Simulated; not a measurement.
Results of the Gaussian-basis code of the program.

A structure relaxed at PBE0-D4/def2-TZVP, charge 0, multiplicity 1:

```xyz
26

C     1.282   -2.013    1.470
C     1.393   -0.538    1.106
P     0.086    0.019   -0.033
C     0.406   -0.786   -1.634
C    -0.648   -0.468   -2.686
C     0.335    1.805   -0.284
C     0.040    2.633    0.960
In   -2.271   -0.512    0.864
F    -3.153   -1.415   -0.643
F    -3.014    1.253    1.304
F    -1.932   -1.665    2.420
H     1.389   -2.656    0.594
H     2.076   -2.282    2.169
H     0.323   -2.229    1.946
H     1.303    0.079    2.004
H     2.359   -0.303    0.647
H     0.431   -1.861   -1.438
H     1.410   -0.493   -1.961
H    -1.640   -0.786   -2.356
H    -0.684    0.599   -2.916
H    -0.416   -0.994   -3.614
H     1.362    1.953   -0.637
H    -0.332    2.098   -1.099
H     0.186    3.693    0.743
H    -0.993    2.494    1.287
H     0.705    2.375    1.787
```

(1) Give its formula and SMILES.

(2) Point group (tolerance 0.08 Å, 0.16 Å for H)?

(3) Summarise the bond lengths by kind.

## Answers

(1) C6H15F3InP, `CC[P+](CC)(CC)[In-]([F])([F])[F]`.

(2) C3.

(3) 3 × C–C 1.523 Å; 15 × C–H 1.091 to 1.096 Å; 3 × C–P 1.820 to 1.821 Å; 1 × In–P 2.578 Å; 3 × F–In 1.965 Å.

Wall time of a run on this molecule (26 atoms): PBE0-D4/def2-TZVP relaxation, 39 s. It ran on one NVIDIA H100 GPU, with 11 threads of AMD EPYC 7R13. The host was shared, so the time is rough. The program was a development build.
